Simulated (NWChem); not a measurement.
# BH5O; SMILES of its parts B.O

```xyz
7

B     -0.0136    -0.9191     0.0000
H     -0.5961    -1.2100    -1.0283
H      1.1857    -1.1617     0.0000
H     -0.5961    -1.2100     1.0283
O     -0.0884     0.7527     0.0000
H      0.3910     1.0777    -0.7739
H      0.3910     1.0777     0.7739
```
Atoms are numbered in this order, from 1.

Program: NWChem. Pople sets run with spherical d functions. The geometry was optimised at PBE0/def2-SVP. Ions are spin-unrestricted doublets at the neutral geometry; other ion states weren't tried. Functional: LC-ωPBE (HJS hole) with 6-31G*; rows give the range parameter ω in 1/bohr.

```
range parameter (1/bohr)  vertical ionisation energy, ΔSCF (eV)  −ε(HOMO) (eV)  ΔSCF minus −ε(HOMO) (eV)
------------------------  -------------------------------------  -------------  ------------------------
0.10                                                      10.46           7.82                      2.64
0.25                                                      10.70           9.63                      1.07
0.40                                                      10.98          10.78                      0.20
0.60                                                 (withheld)     (withheld)                (withheld)
0.80                                                      11.31          12.01                     -0.70
```

Complete the blanks.


- 0.60, vertical ionisation energy, ΔSCF (eV): 11.21
- 0.60, −ε(HOMO) (eV): 11.62
- 0.60, ΔSCF minus −ε(HOMO) (eV): -0.41
